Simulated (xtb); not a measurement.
B(F)(Me)(SiH3) (CH₆BFSi), SMILES CB(F)[SiH3]. All values are semi-empirical tight-binding results from xtb (GFN2-xTB unless named), good for trends rather than for accurate numbers. Geometry optimised at GFN2-xTB.

Optimised geometry:

```xyz
10

B      0.3623    -0.2510     0.2839
F      1.6454    -0.3421    -0.0454
C     -0.0818    -1.0208     1.5905
H     -0.6226    -1.9261     1.3099
H     -0.7714    -0.4405     2.2006
H      0.7556    -1.3284     2.2141
Si    -0.8494     0.7810    -0.8969
H     -2.1904     0.9627    -0.3242
H     -1.0553     0.1272    -2.1975
H     -0.3539     2.1299    -1.2009
```

A frequency run showed that this geometry is not a minimum.

```
Item                                                   Value
---------------------------------------------  -------------
orbital gap                                          3.22 eV
dipole moment                                         1.45 D
static polarisability (D4 model)                  56.5 bohr³
solvation energy, GFN2-xTB/ALPB(water)         -0.8 kcal/mol
solvation energy, GFN2-xTB/ALPB(acetonitrile)  -2.2 kcal/mol
```

Problem. Give the atomic charges and the Wiberg bond orders between heavy atoms. (The exact figures need the calculation; the answer reports its results.)

Solution. charges (e) B1 0.30, F2 -0.27, C3 -0.20, H4 0.05, H5 0.04, H6 0.05, Si7 0.38, H8 -0.12, H9 -0.11, H10 -0.11. Bond orders B1–F2 1.13, B1–C3 1.05, B1–Si7 0.87.
